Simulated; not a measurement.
Reactions of BBrFH3OSi, SMILES `O[SiH2]B(F)Br`.

Program: an electronic-structure code. Geometries: PBE0-D4/def2-TZVP. ΔE: electronic, gas phase. CBS: MP2 limit from def2 TZ/QZ plus the TZ coupled-cluster correction, frozen cores. This one scheme is used for every species. For Br outer-core shells are correlated without core-valence functions, which leaves a few kJ/mol of doubt a bond. Scalar relativity is left out up to krypton. Each species was taken in one conformer, which may not be the lowest.

```
                                               reaction  CCSD(T)/CBS(def2) (kcal/mol)
        `O[SiH2]B(F)Br` + `OCO` → `OCO[SiH2]O` + `FBBr`                         -31.7
`O[SiH2]B(F)Br` + `[SiH3]S` → `O[SiH2][SiH2]S` + `FBBr`                          -4.3
         `O[SiH2]B(F)Br` + CH₃SH → `CS[SiH2]O` + `FBBr`                             ?
`O[SiH2]B(F)Br` + `N=C(N)S` → `N=C(S)N[SiH2]O` + `FBBr`                         -19.6
```

(1) Fill in the missing values. (Estimate.)

Largest T1 diagnostic: 0.014, for `N=C(N)S`.

## Answers

(1) Computed: `O[SiH2]B(F)Br` + CH₃SH → `CS[SiH2]O` + `FBBr`: -22.0 kcal/mol.

Wall-clock times of runs on species here: PBE0-D4/def2-TZVP vibrational analysis (7 runs), 7.5 s to 3 min each. They ran on 2 to 4 threads of various Arm Neoverse and Intel Xeon processors (where recorded). Some shared hosts; development build.
